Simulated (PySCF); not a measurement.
Here is a job for PySCF.
```python
from pyscf import gto, scf, dft

mol = gto.Mole()
mol.atom = '''
    Se    0.000000    0.000000    0.000000
'''
mol.basis = 'def2-svp'
mol.charge = 1
mol.spin = 3
mol.verbose = 3
mol.build()

mf = dft.UKS(mol)
mf.xc = 'revpbe'
mf = mf.density_fit(auxbasis='def2-universal-jkfit')
mf.kernel()
```

### Question
Estimate the <S^2> that DF-REVPBE/def2-SVP in PySCF returns for this input.

### Answer
3.750

### Question
What is the computed total energy (DF-REVPBE/def2-SVP)?

### Answer
-2400.646685 Ha

These values belong to the state on which the SCF converged, which isn't shown to be the lowest.
